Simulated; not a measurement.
The same silylene loss along the group Mg, Zn, Cd.

Calculated with an electronic-structure code (gas phase, PBE0-D4/def2-TZVP geometries, no zero-point term in ΔE). CCSD(T)/CBS adds triple-zeta CCSD(T) − MP2 to the extrapolated MP2 energy (def2 sets, frozen cores). This one scheme is used for every species. Functionals use def2-TZVPP. def2 core potentials past Kr. For Cd, Mg outer-core shells are correlated without core-valence functions, which leaves a few kJ/mol of doubt a bond. Scalar relativity is left out up to krypton. One conformer a species, not always the lowest.

| reaction | ωB97M-V (kJ/mol) | PBE0-D4 (kJ/mol) | r2SCAN-D4 (kJ/mol) | PBE-D4 (kJ/mol) | CCSD(T)/CBS(def2) (kJ/mol) |
| --- | --- | --- | --- | --- | --- |
| `[SiH3][O][Mg][O][SiH3]` → `[OH][Mg][O][SiH3]` + `[SiH2]` | 349 | 359 | 374 | 345 | 360 |
| `[SiH3][O][Zn][O][SiH3]` → `[OH][Zn][O][SiH3]` + `[SiH2]` | 336 | 344 | 358 | 327 | 342 |
| `[SiH3][O][Cd][O][SiH3]` → `[OH][Cd][O][SiH3]` + `[SiH2]` | 336 | 344 | 357 | 327 | 340 |

Largest T1 diagnostic: 0.016, for `[OH][Zn][O][SiH3]`.

Wall times of runs on species here: PBE0-D4/def2-TZVP vibrational analysis (7 runs), 0.9 s to 2.7 min each. They ran on 2 to 4 threads of various AMD EPYC and Arm Neoverse processors (where recorded), plus one NVIDIA H100 GPU for 2 of the runs. Some shared hosts and GPUs; development build.
